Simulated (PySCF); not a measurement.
Identify the unknown among the candidates.

All candidates are C5H5NO.

| technique | computed result |
| --- | --- |
| Couplings | largest of the computed one-bond spin–spin couplings (means over like bonds): 13C–1H +184.5, 13C–1H +177.4, 13C–1H +168.3, 13C–1H +167.5, 17O–1H -78.7, 13C–13C +71.8, 13C–13C +66.0, 13C–13C +62.5 Hz [B3LYP/pcJ-1, spin–dipole term left out] |
| Rotational structure | rotational constants A, B, C: 5.906, 2.713, 1.859 GHz [GFN2-xTB] |
| 13C NMR | chemical shifts (computed TMS as zero) by class: 159.3 (1 C), 147.5 (1 C), 140.5 (1 C), 129.1 (1 C), 126.7 (1 C) ppm [GIAO PBE0/pcSseg-1] |
| Dipole | 1.30 D [PBE0/pcSseg-1] |
| NMR, other nuclei | isotropic shieldings of nuclei other than C and H, by class: -97 (1 N), 227 (1 O) ppm [GIAO PBE0/pcSseg-1] |
| 1H NMR | chemical shifts (computed TMS as zero) by class: 8.51 (1 H), 8.36 (1 H), 7.45 (1 H), 7.39 (1 H), 4.29 (1 H) ppm [GIAO PBE0/pcSseg-1] |

Electronic properties: PySCF, gas phase, density fitting. Levels stand in brackets. One conformer (not necessarily the lowest) at the GFN2-xTB geometry, without solvent, vibrations or thermal averaging. Each NMR value is the plain mean over a class of atoms that symmetry, rotation or inversion makes alike.

Question: Which candidate is it?
A. `Oc1cccnc1`
B. `[H]/N=C\c1ccco1`
C. `CO[C@H]1C=C1C#N`

Answer: A. It is `Oc1cccnc1`. Numbering: `[OH:1][c:2]1[cH:3][cH:4][cH:5][n:6][cH:7]1`. Its formula, C5H5NO, gives 4 degrees of unsaturation: 1 ring and 3 π bonds in the structure found (Kekulé form). 5 carbons fall into 5 classes; from least to most shielded: aromatic carbon bearing oxygen [C2] (159.3 ppm), aromatic CH next to a ring nitrogen [C5] (147.5 ppm), aromatic CH next to a ring nitrogen [C7] (140.5 ppm), aromatic CH carbon [C4] (129.1 ppm), aromatic CH carbon [C3] (126.7 ppm). Hydrogen classes from least to most shielded: 1 H on an aromatic CH next to a ring nitrogen, C5 (8.51 ppm), 1 H on an aromatic CH next to a ring nitrogen, C7 (8.36 ppm), 1 H on an aromatic CH carbon, C3 (7.45 ppm), 1 H on an aromatic CH carbon, C4 (7.39 ppm), 1 H on a phenol-type oxygen, O1 (4.29 ppm). The other shieldings belong to: -97 ppm, pyridine-type nitrogen [N6]; 227 ppm, phenol-type oxygen [O1]. The couplings run between: +184.5 Hz, aromatic CH next to a ring nitrogen [C5] and its hydrogen; +177.4 Hz, aromatic CH next to a ring nitrogen [C7] and its hydrogen; +168.3 Hz, aromatic CH carbon [C4] and its hydrogen; +167.5 Hz, aromatic CH carbon [C3] and its hydrogen; -78.7 Hz, phenol-type oxygen [O1] and its hydrogen; +71.8 Hz, aromatic carbon bearing oxygen [C2] and aromatic CH carbon [C3]; +66.0 Hz, aromatic carbon bearing oxygen [C2] and aromatic CH next to a ring nitrogen [C7]; +62.5 Hz, aromatic CH carbon [C3] and aromatic CH carbon [C4]. The optimised geometry has point group Cs and is an asymmetric top.

The others, at the same levels:
- `[H]/N=C\c1ccco1` fails: its computed 13C shifts are 160.5 (1 C), 158.0 (1 C), 149.0 (1 C), 118.9 (1 C), 116.7 (1 C) ppm, 1H shifts are 10.90 (1 H), 8.37 (1 H), 7.54 (1 H), 7.22 (1 H), 6.81 (1 H) ppm and rotational constant A is 8.139 GHz (against 5.906 GHz).
- `CO[C@H]1C=C1C#N` fails: its computed 13C shifts are 140.1 (1 C), 122.1 (1 C), 115.5 (1 C), 60.2 (1 C), 58.6 (1 C) ppm, 1H shifts are 8.01 (1 H), 4.02 (1 H), 3.62 (3 H) ppm and rotational constant A is 4.801 GHz (against 5.906 GHz).

Each candidate is one conformer, not necessarily the lowest. Dipoles, sizes and rotational constants follow the conformer. The torsions of the flexible species, by atom-mapped SMILES:
- `[OH:1][c:2]1[cH:3][cH:4][cH:5][n:6][cH:7]1`: H–O1–C2–C3 180°
- `[H]/[N:1]=[CH:2]\[c:3]1[cH:4][cH:5][cH:6][o:7]1`: N1–C2–C3–C4 0°
- `[CH3:1][O:2][C@H:3]1[CH:4]=[C:5]1[C:6]#[N:7]`: C1–O2–C3–C4 -145°

Time and hardware: 6 timed runs behind this (inputs of 12 atoms) needed 13 to 37 s of wall time each (median 17 s), on one thread of Intel Xeon Platinum 8581C (where recorded). For example: PBE0/pcSseg-1 NMR shielding (3 runs), 13 to 16 s each; B3LYP/pcJ-1 indirect spin-spin coupling, 37 s. Each time covers all that its run computed. Some hosts were shared with other jobs.
